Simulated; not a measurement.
Program: an electronic-structure code. Geometries: PBE0-D4/def2-TZVP. ΔE: electronic, gas phase. CBS: MP2 limit from def2 TZ/QZ plus the TZ coupled-cluster correction, frozen cores. This one scheme is used for every species. Functionals use def2-TZVPP. For Se outer-core shells are correlated without core-valence functions, which leaves a few kJ/mol of doubt a bond. Scalar relativity is left out up to krypton. Each species was taken in one conformer, which may not be the lowest.

`N[SiH2][Se][SiH3]` + `O=CO` → `N[SiH2]OC=O` + `[SiH3][SeH]`  (ligand exchange at the Si–Se bond)

| level | ΔE (kJ/mol) |
| --- | --- |
| PBE-D4 | -6.0 |
| r2SCAN-D4 | -17.9 |
| ωB97X-V | -24.6 |
| ωB97M-V | -23.4 |
| r2SCAN | -19.0 |
| PBE0 | -13.7 |
| CCSD(T)/def2-TZVPP | -25.8 |
| HF/def2-QZVPP | -44.0 |

Q: What does CCSD(T)/CBS give? (Best estimate.)

A: Computed: -21.6 kJ/mol. The listed levels differ from it by 15.6, 3.7, -3.0, -1.8, 2.6, 7.9, -4.2, -22.4 kJ/mol.

Largest T1 diagnostic among the species: 0.016.

The D4 term adds +7.2 kJ/mol with B3LYP and +4.1 kJ/mol with PBE0; it sums over pairs of atoms, weighted by their polarisabilities, and B3LYP, whose exchange is more repulsive, gets the larger term. From PBE to PBE0 (25 % exact exchange), in def2-TZVPP and without D4, ΔE moves by −3.4 kJ/mol.

B3LYP here is the variant with VWN-RPA as its local correlation; programs differ in this.

CCSD(T)/CBS has its own doubt, a few kJ/mol and more with outer-core shells, so smaller differences from it don't rank the levels.

Wall-clock times of runs on species here (5 to 11 atoms): PBE-D4/def2-TZVPP single point (4 runs), 1.1 to 2.7 s each on 2 to 4 threads; CCSD(T)/def2-QZVPP single point, 8 min on 2 threads. They ran on various AMD EPYC, Arm Neoverse and Intel Xeon processors (where recorded). Some hosts were shared with other jobs. The program was a development build.
